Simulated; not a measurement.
A set of 12 reactions (hydrogenolysis), with CCSD(T)/CBS values in kJ/mol:

```json
{"reaction": "`F/C=C(\\F)C(F)F` + H₂ → `C=C(F)C(F)F` + H–F", "ΔE": "-126.6"}
{"reaction": "`C[N](C)[Al]([SH])[Br]` + H₂ → `C[N](C)[AlH][SH]` + HBr", "ΔE": "150.7"}
{"reaction": "`CO[SiH](N)N` + H₂ → `N[SiH2]N` + CH₃OH", "ΔE": "100.8"}
{"reaction": "`C=C(C)C(CC)CC` + H₂ → `C=C(C)CCC` + `CC`", "ΔE": "-51.6"}
{"reaction": "`C[O][Ge]([F])([Cl])[SeH]` + H₂ → `C[O][GeH]([F])[SeH]` + HCl", "ΔE": "55.9"}
{"reaction": "`CCOC(=O)OC` + H₂ → `CCOC=O` + CH₃OH", "ΔE": "-7.5"}
{"reaction": "`C=N[C](=C)[GeH3]` + H₂ → `C=CN=C` + GeH₄", "ΔE": "-35.2"}
{"reaction": "`NB(F)[CH2][GeH3]` + H₂ → `FB[CH2][GeH3]` + NH₃", "ΔE": "100.7"}
{"reaction": "`[NH2][SnH]([NH2])[NH2]` + H₂ → `[NH2][SnH2][NH2]` + NH₃", "ΔE": "-10.3"}
{"reaction": "`C[Se][GeH2][F]` + H₂ → `C[Se][GeH3]` + H–F", "ΔE": "39.7"}
{"reaction": "`O[SiH2][GeH2][SH]` + H₂ → `[SiH3][GeH2][SH]` + H₂O", "ΔE": "55.4"}
{"reaction": "`CC(F)I` + H₂ → `FCI` + CH₄", "ΔE": "-44.5"}
```

Gas-phase electronic energies from the program, PBE0-D4/def2-TZVP geometries. CCSD(T)/CBS adds triple-zeta CCSD(T) − MP2 to the extrapolated MP2 energy (def2 sets, frozen cores). This one scheme is used for every species. DFT in def2-TZVPP. B3LYP here is the variant with VWN-RPA as its local correlation; programs differ in this. Elements past krypton have def2 core potentials. For Br, Ge, I, Se, Sn outer-core shells are correlated without core-valence functions, which leaves a few kJ/mol of doubt a bond. Scalar relativity is left out up to krypton. One conformer a species, not always the lowest.

Task: Give the mean, mean absolute and largest difference (level minus CCSD(T)/CBS, kJ/mol) for: PBE-D4, PBE0-D4, B3LYP-D4, ωB97X-V, ωB97M-V, PBE, r2SCAN, B3LYP, SCS-MP2/def2-TZVPP, HF/def2-QZVPP, SCS-MP2/def2-QZVPP, HF/CBS(def2), MP2/CBS(def2), CCSD/CBS(def2). (Estimate.)

Result: the program gave:
```csv
level,mean,mean absolute,largest
PBE-D4,0.5,5.5,21.2
PBE0-D4,-2.1,5.5,12.0
B3LYP-D4,0.4,6.0,15.7
ωB97X-V,0.3,5.5,15.9
ωB97M-V,0.8,4.8,12.6
PBE,-5.4,9.4,20.3
r2SCAN,2.7,6.8,18.9
B3LYP,-8.9,12.4,-31.9
SCS-MP2/def2-TZVPP,0.6,2.1,6.6
HF/def2-QZVPP,-14.9,16.0,-43.7
SCS-MP2/def2-QZVPP,0.9,2.1,6.7
HF/CBS(def2),-15.0,16.1,-43.7
MP2/CBS(def2),5.6,6.6,12.4
CCSD/CBS(def2),-4.1,4.1,-7.6
```

The largest T1 diagnostic in the set is 0.014, for `CCOC=O` (customary mark 0.02).

CCSD(T)/CBS is a level of theory with its own doubt, and the functionals carry their triple-zeta basis error, so these figures describe this set and don't rank the functionals.

Wall times of runs on species here (2 to 24 atoms): PBE-D4/def2-TZVPP single point (34 runs), 0.1 to 14 s each on 2 to 4 threads, plus one NVIDIA H100 GPU for 7 of the runs; B97M-V/def2-TZVPP single point (25 runs), 0.15 to 12 s each on 2 to 4 threads, plus one NVIDIA H100 GPU for 3 of the runs; CCSD(T)/def2-TZVPP single point (34 runs), 0.1 s to 7 min each on 2 to 4 threads, plus one NVIDIA H100 GPU for 9 of the runs; PBE0-D4/def2-TZVP vibrational analysis (22 runs), 0.15 s to 2.8 min each on 2 to 4 threads. They ran on various AMD EPYC, Arm Neoverse and Intel Xeon processors (where recorded). Some hosts and some GPUs were shared, and the program was a development build.
